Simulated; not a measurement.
The structure below was handed to an optimiser as a first guess. SbCl2 (intended: SMILES [Cl][Sb][Cl]), bond Sb1-Cl3 stretched by 0.5 A.

```xyz
3

Sb     0.8432    -0.0318     0.8372
Cl     1.1602     0.3376    -1.4789
Cl    -2.0034    -0.3059     0.6418
```
Charge 0, spin multiplicity 2.

Task: Does this structure survive relaxation with B3LYP (VWN5)/def2-TZVP with def2 ECPs, unrestricted, and what comes out?

Result: After 7 energy evaluations the energy has fallen by 19.3 kcal/mol and the intended bonds are there. The end point (C2v): minimum.

Final geometry:
```xyz
3

Sb     0.6063    -0.0540     0.8167
Cl     1.1358     0.3317    -1.4564
Cl    -1.7421    -0.2779     0.6399
```

At the end point <S²> = 0.75. Spin–orbit coupling is left out, which matters for heavy atoms. Bonds are judged by distance (1.2 times the sum of covalent radii, 1.32 for bridging hydrogen, 1.5 where pieces are held stiffly; atoms across a flat four-ring of two O, N, S or halogen bridges, and doubly bridged s-block atoms, are not joined).
